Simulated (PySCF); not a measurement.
Ga(H)(F)(OMe) (CH₄FGaO), SMILES C[O][GaH][F]. Atoms are numbered in the order given.

```xyz
8

Ga    -0.3186    -0.4416     0.0000
H     -1.8635    -0.5741     0.0000
F      0.7162    -1.8552     0.0000
O      0.6203     1.0655     0.0000
C      0.0834     2.3670     0.0000
H      0.4287     2.9207    -0.8916
H      0.4287     2.9207     0.8916
H     -1.0245     2.3918     0.0000
```

Geometry: B3LYP-D3(BJ)/def2-SVP. The structure was generated by enumeration; whether it is a known compound was not checked. The values are those of a single conformer.

These are PBE0/def2-TZVP (PySCF) values and carry that method's errors.

ESP charges are fitted to the potential on shells at 1.4 to 2.0 van der Waals radii. Atomic charges (e):

| atom | Mulliken | IAO | ESP fit | Löwdin | meta-Löwdin |
|---|---|---|---|---|---|
| Ga1 | 0.63 | 1.08 | 0.97 | 0.28 | 0.94 |
| H2 | -0.04 | -0.14 | -0.19 | -0.08 | -0.07 |
| F3 | -0.38 | -0.54 | -0.45 | -0.13 | -0.50 |
| O4 | -0.36 | -0.61 | -0.44 | 0.00 | -0.57 |
| C5 | -0.20 | -0.19 | -0.16 | -0.39 | -0.11 |
| H6 | 0.12 | 0.14 | 0.11 | 0.11 | 0.11 |
| H7 | 0.12 | 0.14 | 0.11 | 0.11 | 0.11 |
| H8 | 0.10 | 0.11 | 0.05 | 0.10 | 0.09 |
